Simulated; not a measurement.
Values are calculated unless marked as measured or tabulated.
All-electron atom: P2+ in [Ne] 3s2 3p1. Level of theory: scalar-relativistic Kohn-Sham, B86b exchange with PBE correlation, spin-unpolarised, spherical densities, finite nucleus; Fermi nuclear charge, rms radius 3.1889 fm (a radial shooting solver on a logarithmic mesh with Libxc functionals).

Normalised radial functions P(r) = r R(r), r in bohr:

| r | 1s | 2p | 3s |
|---|---|---|---|
| 0.005667 | 0.5974 | 0.0035 | 0.0531 |
| 0.00738 | 0.7570 | 0.0057 | 0.0672 |
| 0.009609 | 0.9517 | 0.0095 | 0.0844 |
| 0.01251 | 1.1846 | 0.0157 | 0.1049 |
| 0.01629 | 1.4553 | 0.0257 | 0.1284 |
| 0.02122 | 1.7577 | 0.0419 | 0.1542 |
| 0.02763 | 2.0766 | 0.0676 | 0.1804 |
| 0.03597 | 2.3843 | 0.1075 | 0.2033 |
| 0.04684 | 2.6381 | 0.1683 | 0.2174 |
| 0.06051 | 2.7807 | 0.2543 | 0.2151 |
| 0.07879 | 2.7638 | 0.3790 | 0.1865 |
| 0.1026 | 2.5388 | 0.5453 | 0.1217 |
| 0.1336 | 2.1071 | 0.7511 | 0.0159 |
| 0.1739 | 1.5351 | 0.9801 | -0.1245 |
| 0.2265 | 0.9467 | 1.1973 | -0.2742 |
| 0.2949 | 0.4715 | 1.3489 | -0.3866 |
| 0.384 | 0.1785 | 1.3761 | -0.4021 |
| 0.5001 | 0.0475 | 1.2459 | -0.2737 |
| 0.6512 | 0.0080 | 0.9772 | 0.0010 |
| 0.8479 | 0.0008 | 0.6435 | 0.3578 |
| 1.104 | 0.0000 | 0.3417 | 0.6771 |
| 1.438 | 0.0000 | 0.1394 | 0.8361 |
| 1.872 | 0.0000 | 0.0405 | 0.7650 |
| 2.438 | 0.0000 | 0.0075 | 0.5200 |
| 3.174 | 0.0000 | 0.0008 | 0.2549 |
| 4.133 | 0.0000 | 0.0000 | 0.0848 |
| 5.382 | 0.0000 | 0.0000 | 0.0173 |
| 7.008 | 0.0000 | 0.0000 | 0.0019 |
| 9.125 | 0.0000 | 0.0000 | 0.0001 |
| 11.88 | 0.0000 | 0.0000 | 0.0000 |

1s: eigenvalue -2109.3 eV, 0 radial nodes, <r> = 0.104 bohr, 90 % of the charge inside 0.185 bohr. 2p: eigenvalue -148.18 eV, 0 radial nodes, <r> = 0.484 bohr, 90 % of the charge inside 0.809 bohr. 3s: eigenvalue -33.998 eV, 2 radial nodes at r = 0.138, 0.651 bohr, <r> = 1.74 bohr, 90 % of the charge inside 2.60 bohr.

Run time: the calculation behind this took 0.1 s (wall time) on one thread (processor not recorded).
